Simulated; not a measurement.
Results of a calculation; reference values are marked as such.
Task: Coulomb parameter of the 5f shell of the uranium ion U2+ in the model configuration [Rn] 5f2.5 7p1.5, as a second difference U = [E(n + 0.5) + E(n - 0.5) - 2 E(n)] / (0.5)^2 with all orbitals relaxed. "Bare": the charge of the atom changes with n. "Screened": the 7p shell takes up the change at fixed total charge, which measures U(5f,5f) + U(7p,7p) - 2 U(5f,7p). Code: a radial shooting solver on a logarithmic mesh with Libxc functionals. Model: Dirac Kohn-Sham, PBE, spin-unpolarised, spherical densities, finite nucleus; open shells are shared between the two j in proportion to 2j + 1; Fermi nuclear charge, rms radius 5.8571 fm. Estimate both.

Result: U(bare) = 12.663 eV, U(screened by 7p) = 4.667 eV.

Cost: 5 timed runs behind this took 0.19 to 0.2 s of wall time each (median 0.19 s), on one thread (processor not recorded).
